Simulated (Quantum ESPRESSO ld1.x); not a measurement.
Species: Md IV. Configuration: [Rn] 5f12 (the NIST ground configuration). Method: Dirac Kohn-Sham, relativistic LDA (MacDonald-Vosko exchange, VWN5 correlation), spin-unpolarised, spherical densities, point nucleus; open shells are shared between the two j in proportion to 2j + 1; computed with ld1.x of Quantum ESPRESSO 7.5.

Spin-orbit splittings of the eigenvalues, e(l+1/2) - e(l-1/2), with zeta = 2 splitting/(2l+1) and mean radii in bohr:

shell  occ.  splitting (eV)  zeta (eV)  <r> j=l-1/2  <r> j=l+1/2
2p        6            6062       4041      0.03899      0.05048
3p        6            1433      955.5       0.1193       0.1398
3d       10           274.6      109.8       0.1198       0.1257
4p        6           391.5      261.0       0.2722       0.3112
4d       10           69.39      27.75       0.3043       0.3154
4f       14           19.48      5.567       0.2973       0.3026
5p        6           103.1      68.72       0.5734       0.6553
5d       10               ?          ?       0.7135       0.7414
5f       12           2.279     0.6512        1.019        1.051
6p        6           16.54      11.03        1.349        1.602
6d        0           1.196     0.4784        2.214        2.314
6f        0         0.06463    0.01847        4.827        4.882
7p        0           2.778      1.852        3.299        3.769

Estimate the 5d splitting.

Answer. 15.28 eV (zeta = 6.111 eV).

Run time: the run behind this took 1.1 s on one thread (processor not recorded).
